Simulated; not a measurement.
Results at the PBE0-D4/def2-TZVP geometry: HOMO energy (ωB97M-V/def2-TZVPP) -9.89 eV; HOMO–LUMO gap (PBE/def2-TZVPP) 3.15 eV; HOMO energy (PBE0/def2-TZVPP) -7.49 eV.

Each molecule was computed in one conformer, which needn't be the lowest.

Problem. Which molecule gave them?
A. `BCB(N)[SiH3]`
B. `BCC=O`
C. `B/C=C/O`
D. `FC1=C[SiH2]N1`

Solution. B. The others give `BCB(N)[SiH3]`: -9.86, 4.18, -7.72; `FC1=C[SiH2]N1`: -8.84, 4.56, -6.63; `B/C=C/O`: -9.77, 4.11, -7.60.

Wall times of runs on species here: PBE0-D4/def2-TZVP vibrational analysis (3 runs), 84 s to 3 min each. They ran on 2 to 4 threads of various Arm Neoverse and Intel Xeon processors. Shared hosts; development build.
